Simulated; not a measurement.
Reactions of Cl$_{2}$FHOTi (`[OH][Ti]([F])([Cl])[Cl]`).

Calculated with an electronic-structure code (gas phase, PBE0-D4/def2-TZVP geometries, no zero-point term in ΔE). CCSD(T)/CBS adds triple-zeta CCSD(T) − MP2 to the extrapolated MP2 energy (def2 sets, frozen cores). This one scheme is used for every species. Functionals use def2-TZVPP. def2 core potentials past Kr. For Br, In, Sc, Se, Ti, W outer-core shells are correlated without core-valence functions, which leaves a few kJ/mol of doubt a bond. Scalar relativity is left out up to krypton. Each species was taken in one conformer, which may not be the lowest.

```csv
reaction,CCSD(T)/CBS(def2) (eV)
`[OH][Ti]([F])([Cl])[Cl]` + `[SiH3][O][Sc]([Cl])[O][SiH3]` → `[OH][Ti]([Cl])([Cl])[Cl]` + `[F][Sc]([O][SiH3])[O][SiH3]`,?
`[OH][Ti]([F])([Cl])[Cl]` + `CC1=CC(C(F)(F)F)=[O+][Ti-]([OH])([OH])([F])[O]1` → `CC1=CC(C(F)(F)F)=[O+][Ti-]([OH])([Cl])([Cl])[O]1` + `[OH][Ti]([OH])([F])[F]`,0.04
`[OH][Ti]([F])([Cl])[Cl]` + CH₄ → `[CH3][Ti]([OH])([Cl])[Cl]` + H–F,1.84
`[OH][Ti]([F])([Cl])[Cl]` + `[SeH][InH2]` → `[OH][Ti]([F])([Cl])[SeH]` + `[Cl][InH2]`,0.35
`[OH][Ti]([F])([Cl])[Cl]` + `[O]=[W](=[O])([OH])[OH]` → `[OH][Ti]([OH])([F])[Cl]` + `[O]=[W](=[O])([OH])[Cl]`,?
`[OH][Ti]([F])([Cl])[Cl]` + `CNC(C)F` → `[F][Ti]([F])([Cl])[Cl]` + `CNC(C)O`,-0.10
`[OH][Ti]([F])([Cl])[Cl]` + `CC1=CC(C(F)(F)F)=[O+][Ti-]([CH3])([F])([F])[O]1` → `CC1=CC(C(F)(F)F)=[O+][Ti-]([OH])([F])([Cl])[O]1` + `[CH3][Ti]([F])([F])[Cl]`,0.05
`[OH][Ti]([F])([Cl])[Cl]` + `CC1=CC(C(F)(F)F)=[O+][Ti-]([F])([F])([F])[O]1` → `CC1=CC(C(F)(F)F)=[O+][Ti-]([F])([Cl])([Cl])[O]1` + `[OH][Ti]([F])([F])[F]`,0.17
`[OH][Ti]([F])([Cl])[Cl]` + `CCB(S)Br` → `[OH][Ti]([F])([SH])[Cl]` + `CCB(Cl)Br`,?
`[OH][Ti]([F])([Cl])[Cl]` + `[CH3][Ti]([CH3])([F])[F]` → `[CH3][Ti]([OH])([Cl])[Cl]` + `[CH3][Ti]([F])([F])[F]`,-0.27
```

(1) Fill in the missing values. (Estimate.)

Largest T1 diagnostic: 0.025, for `[OH][Ti]([F])([SH])[Cl]`, so its coupled-cluster energy is less sure.

Results:

(1) The calculation gave: `[OH][Ti]([F])([Cl])[Cl]` + `[SiH3][O][Sc]([Cl])[O][SiH3]` → `[OH][Ti]([Cl])([Cl])[Cl]` + `[F][Sc]([O][SiH3])[O][SiH3]`: +0.10 eV; `[OH][Ti]([F])([Cl])[Cl]` + `[O]=[W](=[O])([OH])[OH]` → `[OH][Ti]([OH])([F])[Cl]` + `[O]=[W](=[O])([OH])[Cl]`: -0.05 eV; `[OH][Ti]([F])([Cl])[Cl]` + `CCB(S)Br` → `[OH][Ti]([F])([SH])[Cl]` + `CCB(Cl)Br`: +0.45 eV.

Wall-clock times of runs on species here (2 to 21 atoms): PBE0-D4/def2-TZVPP single point (30 runs), 0.15 to 26 s each on 2 to 11 threads, plus one NVIDIA H100 GPU for 7 of the runs; PBE0-D4/def2-TZVP relaxation (30 runs), 0.76 s to 1.7 min each on 2 to 11 threads, plus one NVIDIA H100 GPU for 11 of the runs; PBE0-D4/def2-TZVP vibrational analysis (20 runs), 1.2 s to 4.3 min each on 2 to 4 threads, plus one NVIDIA H100 GPU for 3 of the runs; CCSD(T)/def2-TZVPP single point (30 runs), 0.25 s to 7.5 min each on 2 to 11 threads, plus one NVIDIA H100 GPU for 11 of the runs. They ran on various AMD EPYC, Arm Neoverse and Intel Xeon processors (where recorded). Some hosts and some GPUs were shared with other jobs. The program was a development build.
